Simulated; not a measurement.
The numbers below are computed, except where a source is named.
Re2+, configuration [Kr] 4d10 4f14 5s2 5p4 5d5 6d2 (not the ground configuration). Level of theory: Dirac Kohn-Sham, exchange-only PBE, spin-unpolarised, spherical densities, point nucleus; open shells fill j = l - 1/2 first (a radial shooting solver on a logarithmic mesh with Libxc functionals).

Spin-orbit splittings of the eigenvalues, e(l+1/2) - e(l-1/2), with zeta = 2 splitting/(2l+1) and mean radii in bohr:

| shell | occ. | splitting (eV) | zeta (eV) | <r> j=l-1/2 | <r> j=l+1/2 |
|---|---|---|---|---|---|
| 2p | 6 | 1440 | 960.0 | 0.06246 | 0.07054 |
| 3p | 6 | 312.7 | 208.5 | 0.1870 | 0.2019 |
| 3d | 10 | 67.88 | 27.15 | 0.1765 | 0.1811 |
| 4p | 6 | 72.97 | 48.65 | 0.4450 | 0.4784 |
| 4d | 10 | 13.48 | 5.394 | 0.4933 | 0.5046 |
| 4f | 14 | 2.530 | 0.7227 | 0.5718 | 0.5801 |
| 5p | 4 | 11.64 | 7.761 | 1.113 | 1.204 |
| 5d | 5 | 1.278 | 0.5112 | 1.569 | 1.609 |
| 6d | 2 | 0.1751 | 0.07003 | 4.381 | 4.454 |

The run behind this needed 0.2 s (wall time) on one thread (processor not recorded).
